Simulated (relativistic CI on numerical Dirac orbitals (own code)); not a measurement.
Sensitivity of the levels of Rn¹⁰⁺ to α and to the nuclear radius

Method of calculation: Dirac-Coulomb-Breit CI, orbitals from a KLI potential per configuration, derivatives by finite differences, unscaled Slater integrals, QED left out (own radial code, finite nucleus).

Configuration list (outside the closed core [Kr] 4d10 4f14): 5s2 5p6 5d8, 5s2 5p6 5d7 6s, 5s2 5p6 5d7 5f, 5s2 5p5 5d9, 5s2 5p6 5d6 6s2, 5s2 5p6 5d7 6p, 5s2 5p4 5d10, 5s 5p6 5d9. Levels of other configurations are missing.

With x = (α/α₀)² − 1 an excitation energy changes as ω = ω₀ + qx; K = 2q/ω₀ is the relative enhancement. Terms are leading LS components, so labels can repeat. The field-shift factor is F = δν/δ⟨r²⟩ for the transition from the lowest level.

Lowest level 5s2 5p6 5d8 3F_4.

| Level | ω₀ (cm⁻¹) | q (cm⁻¹) | F (GHz/fm²) |
| --- | --- | --- | --- |
| 5s2 5p6 5d8 1D_2 | 11684 | -1072 | 1.05 |
| 5s2 5p6 5d8 3P_0 | 34789 | 3764 | 2.44 |
| 5s2 5p6 5d8 3F_3 | 35511 | 36440 | 3.96 |
| 5s2 5p6 5d8 3P_2 | 47511 | 37290 | 5.25 |
| 5s2 5p6 5d8 3P_1 | 54037 | 36140 | 6.13 |
| 5s2 5p6 5d8 1G_4 | 59385 | 34620 | 4.98 |
| 5s2 5p6 5d8 3F_2 | 81378 | 72710 | 8.34 |
| 5s2 5p6 5d8 1S_0 | 117625 | 69960 | 9.1 |
| 5s2 5p6 5d7 6s 5F_5 | 343787 | -177200 | 413 |
| 5s2 5p6 5d7 6s 3F_4 | 356669 | -170800 | 400 |
| 5s2 5p6 5d7 6s 3P_2 | 366871 | -176300 | 408 |
| 5s2 5p6 5d7 6s 3D_3 | 370671 | -169300 | 412 |
| 5s2 5p6 5d7 6s 3D_1 | 370908 | -172600 | 404 |

At this charge energies of transitions that change n are usually good to better than 1 %, and those within a shell (Δn = 0) to a few per cent. Terms inside the open d or f shell come out 10 to 20 % too wide with unscaled integrals. Levels and lines within the n = 5 or 6 shells can be off by up to 10 % or somewhat more, and those that change n by about 2 %, since core polarisation is missing.

Question: Which transition from the lowest level has the largest |K|?

Answer: 5s2 5p6 5d8 3F_3 at 35511 cm⁻¹, K = 2.05.
